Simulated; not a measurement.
`CO[Si](N)(F)[SiH3]` + `BNBNC` → `CO[Si](C)(N)F` + `BNBN[SiH3]`  (redistribution)

Program: an electronic-structure code. Geometries: PBE0-D4/def2-TZVP. ΔE: electronic, gas phase. CBS: MP2 limit from def2 TZ/QZ plus the TZ coupled-cluster correction, frozen cores. Functionals use def2-TZVPP. B3LYP here is the variant with VWN-RPA as its local correlation; programs differ in this. One conformer a species, not always the lowest.

```json
{"level": "PBE-D4", "ΔE (kJ/mol)": "-115.8", "difference from CCSD(T)/CBS": "25.9"}
{"level": "r2SCAN-D4", "ΔE (kJ/mol)": "-136.9", "difference from CCSD(T)/CBS": "4.8"}
{"level": "PBE0-D4", "ΔE (kJ/mol)": "-126.7", "difference from CCSD(T)/CBS": "15.0"}
{"level": "B3LYP-D4", "ΔE (kJ/mol)": "-133.5", "difference from CCSD(T)/CBS": "8.2"}
{"level": "ωB97X-V", "ΔE (kJ/mol)": "-134.7", "difference from CCSD(T)/CBS": "7.0"}
{"level": "ωB97M-V", "ΔE (kJ/mol)": "-145.9", "difference from CCSD(T)/CBS": "-4.2"}
{"level": "B2PLYP", "ΔE (kJ/mol)": "-139.0", "difference from CCSD(T)/CBS": "2.7"}
{"level": "PBE", "ΔE (kJ/mol)": "-114.1", "difference from CCSD(T)/CBS": "27.6"}
{"level": "r2SCAN", "ΔE (kJ/mol)": "-136.7", "difference from CCSD(T)/CBS": "5.0"}
{"level": "PBE0", "ΔE (kJ/mol)": "-125.3", "difference from CCSD(T)/CBS": "16.4"}
{"level": "B3LYP", "ΔE (kJ/mol)": "-130.5", "difference from CCSD(T)/CBS": "11.2"}
{"level": "HF/def2-TZVPP", "ΔE (kJ/mol)": "-150.4", "difference from CCSD(T)/CBS": "-8.7"}
{"level": "MP2/def2-TZVPP", "ΔE (kJ/mol)": "-151.1", "difference from CCSD(T)/CBS": "-9.4"}
{"level": "SCS-MP2/def2-TZVPP", "ΔE (kJ/mol)": "-147.3", "difference from CCSD(T)/CBS": "-5.6"}
{"level": "CCSD/def2-TZVPP", "ΔE (kJ/mol)": "-142.3", "difference from CCSD(T)/CBS": "-0.6"}
{"level": "CCSD(T)/def2-TZVPP", "ΔE (kJ/mol)": "-140.2", "difference from CCSD(T)/CBS": "1.5"}
{"level": "HF/def2-QZVPP", "ΔE (kJ/mol)": "-151.2", "difference from CCSD(T)/CBS": "-9.5"}
{"level": "MP2/def2-QZVPP", "ΔE (kJ/mol)": "-152.2", "difference from CCSD(T)/CBS": "-10.5"}
{"level": "SCS-MP2/def2-QZVPP", "ΔE (kJ/mol)": "-148.5", "difference from CCSD(T)/CBS": "-6.8"}
{"level": "HF/CBS(def2)", "ΔE (kJ/mol)": "-151.3", "difference from CCSD(T)/CBS": "-9.6"}
{"level": "MP2/CBS(def2)", "ΔE (kJ/mol)": "-152.6", "difference from CCSD(T)/CBS": "-10.9"}
{"level": "CCSD/CBS(def2)", "ΔE (kJ/mol)": "-143.8", "difference from CCSD(T)/CBS": "-2.1"}
{"level": "CCSD(T)/CBS", "ΔE (kJ/mol)": "-141.7", "difference from CCSD(T)/CBS": "0"}
```

Largest T1 diagnostic among the species: 0.013.

From PBE to PBE0 (25 % exact exchange), in def2-TZVPP and without D4, ΔE moves by −11.2 kJ/mol.

CCSD(T)/CBS has its own doubt, a few kJ/mol and more with outer-core shells, so smaller differences from it don't rank the levels.

Wall-clock times of runs on species here (13 to 14 atoms): PBE0-D4/def2-TZVPP single point (4 runs), 1.5 to 3.9 s each on 2 to 4 threads, plus one NVIDIA H100 GPU for 2 of the runs; PBE-D4/def2-TZVPP single point (4 runs), 1.5 to 4.4 s each on 2 to 4 threads, plus one NVIDIA H100 GPU for 2 of the runs; B97M-V/def2-TZVPP single point, 3.9 s on 4 threads; wB97M-V/def2-TZVPP single point (4 runs), 4.9 to 14 s each on 2 to 4 threads, plus one NVIDIA H100 GPU for 2 of the runs; CCSD(T)/def2-TZVPP single point (4 runs), 8 s to 3 min each on 2 to 4 threads, plus one NVIDIA H100 GPU for 2 of the runs; PBE0-D4/def2-TZVP vibrational analysis, 88 s on 4 threads. They ran on various AMD EPYC, Arm Neoverse and Intel Xeon processors. The hosts and some GPUs were shared, so the times are rough. The program was a development build.
